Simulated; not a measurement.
The numbers below are computed, except where a source is named.
Task: Th3+, 87 electrons, occupied as [Rn] 5f1. Level of theory: Dirac Kohn-Sham, revPBE, spin-unpolarised, spherical densities, point nucleus; open shells fill j = l - 1/2 first (a radial shooting solver on a logarithmic mesh with Libxc functionals).

Spin-orbit splittings of the eigenvalues, e(l+1/2) - e(l-1/2), with zeta = 2 splitting/(2l+1) and mean radii in bohr:

shell  occ.  splitting (eV)  zeta (eV)  <r> j=l-1/2  <r> j=l+1/2
2p        6            3435       2290      0.04745      0.05741
3p        6           786.8      524.5       0.1430       0.1610
3d       10           161.3      64.54       0.1390       0.1443
4p        6           202.7      135.2       0.3303       0.3663
4d       10           37.48      14.99       0.3643       0.3752
4f       14           9.552      2.729       0.3677       0.3732
5p        6           46.31      30.87       0.7294       0.8089
5d       10           6.775      2.710       0.9168       0.9457
5f        1          0.6320     0.1806        1.569        1.605
6p        6           7.728      5.152        1.724        1.931
6d        0               ?          ?        2.627        2.709
7p        0           1.538      1.026        3.925        4.262

Estimate the 6d splitting.

Result: 0.7206 eV (zeta = 0.2883 eV).

Cost: the run behind this took 0.22 s of wall time on one thread of Arm Neoverse V2. The host was shared, so the time is rough.
